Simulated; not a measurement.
All-electron atom: the lead ion Pb2+ in [Xe] 4f14 5d10 6s1 5f1 (not the ground configuration).

Method: Dirac Kohn-Sham, PBE, spin-unpolarised, spherical densities, finite nucleus; open shells fill j = l - 1/2 first; Fermi nuclear charge, rms radius 5.5012 fm; computed with a radial shooting solver on a logarithmic mesh with Libxc functionals.

Energy parts (eV):
total: -569289.73
kinetic: 661962.90
electron-nucleus: -1438513.35
Hartree: 217858.64
exchange-correlation: -10597.92

Orbitals (lengths in bohr, moments of r in powers of bohr; r(max) is where P^2 peaks):
| orbital | occ. | eigenvalue (eV) | r(max) | <r^4> |
|---|---|---|---|---|
| 1s1/2 | 2 | -87940.24 | 0.009845 | 3.540e-07 |
| 2s1/2 | 2 | -15735.18 | 0.05739 | 0.00005073 |
| 2p1/2 | 2 | -15118.67 | 0.04198 | 0.00002987 |
| 2p3/2 | 4 | -12929.38 | 0.04970 | 0.00004820 |
| 3s1/2 | 2 | -3794.004 | 0.1615 | 0.001831 |
| 3p1/2 | 2 | -3514.186 | 0.1504 | 0.001585 |
| 3p3/2 | 4 | -3025.732 | 0.1660 | 0.002253 |
| 3d3/2 | 4 | -2563.236 | 0.1289 | 0.001477 |
| 3d5/2 | 6 | -2459.277 | 0.1331 | 0.001640 |
| 4s1/2 | 2 | -876.3411 | 0.3629 | 0.04011 |
| 4p1/2 | 2 | -754.9253 | 0.3603 | 0.04228 |
| 4p3/2 | 4 | -635.3617 | 0.3919 | 0.05918 |
| 4d3/2 | 4 | -436.9672 | 0.3832 | 0.06833 |
| 4d5/2 | 6 | -414.6469 | 0.3928 | 0.07550 |
| 4f5/2 | 6 | -157.8572 | 0.3477 | 0.1159 |
| 4f7/2 | 8 | -152.8248 | 0.3521 | 0.1225 |
| 5s1/2 | 2 | -166.0999 | 0.7902 | 0.9628 |
| 5p1/2 | 2 | -124.6390 | 0.8284 | 1.303 |
| 5p3/2 | 4 | -102.2830 | 0.9054 | 1.916 |
| 5d3/2 | 4 | -44.8394 | 1.052 | 5.477 |
| 5d5/2 | 6 | -42.1796 | 1.084 | 6.289 |
| 5f5/2 | 1 | -6.3995 | 4.596 | 1424 |
| 5f7/2 | 0 | -6.3890 | 4.611 | 1438 |
| 6s1/2 | 1 | -31.5253 | 1.888 | 37.02 |
| 6p1/2 | 0 | -22.4042 | 2.167 | 72.37 |
| 6p3/2 | 0 | -19.8135 | 2.396 | 106.1 |
| 7s1/2 | 0 | -11.3402 | 4.556 | 899.9 |

The highest occupied level is 5f5/2 at -6.400 eV. The configuration is held as typed, so some empty levels lie below it. The density falls to 0.001 e/bohr^3 at r = 4.22 bohr. The electron density at the nucleus is 2.736e+06 e/bohr^3. Summed over all electrons, <r^2> = 69.26 bohr^2, which gives a Langevin (diamagnetic) susceptibility term of -54.9 x 10^-6 cm^3/mol.

Cost: the run behind this took 0.18 s on one thread (processor not recorded).
